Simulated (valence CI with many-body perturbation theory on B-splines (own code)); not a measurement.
## Og⁵³⁺ in brief

Level of theory: configuration interaction combined with many-body perturbation theory (CI+MBPT): five valence electrons over a frozen Dirac-Fock core [Kr] 4d10 4f14, radial functions for each j: 11 s, 11 p, 10 d, 8 f, 5 g, 2 h, with the one-electron correlation potential Σ1, the two-electron term Σ2, the three-electron term Σ3, Breit, model QED; selected CI, second order for the rest, scaled by the run's own slope (own B-spline code, finite nucleus).

No measured spectrum was set against this ion. As an estimate, large intervals hold to a few tenths of a per cent, small ones and those within an open d or f shell to about a per cent. The list stops below the first excitations out of the core. The start configuration was taken from a lighter ion of the sequence.

Levels are named by their leading jj configuration (3d3/2^4 stands for four electrons in 3d with j = 3/2), which in mixed levels can hold well under half, so a name can repeat and another be missing.

Rates and lifetimes use the calculated energies. Strong lines usually hold to 10 to 20 %, long lifetimes can be off by a factor of two.

(1) What is the ground level?

(2) Among levels below 420.23 eV, which E1 lines absorb most strongly from the ground level?

(3) What is the ionisation energy?

(4) Where does the other parity begin?

(5) How well does LS coupling describe the low levels?

Results:

(1) (5s^2 5p1/2^2 5p3/2) J=3/2, composition 49 % 5s²5p³ ²P° + 28 % 5s²5p³ ²D° + 23 % 5s²5p³ ⁴S°, g = 1.334.

(2) to (5s^2 5p1/2^2 5d5/2) J=5/2 at 4.798 nm, f = 0.616; to (5s^2 5p1/2^2 5d3/2) J=3/2 at 6.515 nm, f = 0.0471.

(3) 2426.4 eV.

(4) At (5s^2 5p1/2^2 5d3/2) J=3/2, 190.31 eV.

(5) Among the lowest 6 levels the leading LS term, summed over configurations, holds 64 % on average. For single configurations the figures are 64 % in LS and 100 % in jj coupling. Terms mix most in the J = 5/2 level at 258.43 eV, where the leading one holds 36 %.

The run behind this took 2.7 min of wall time on one thread of Arm Neoverse N1. The host was shared with other jobs, which can slow a run.
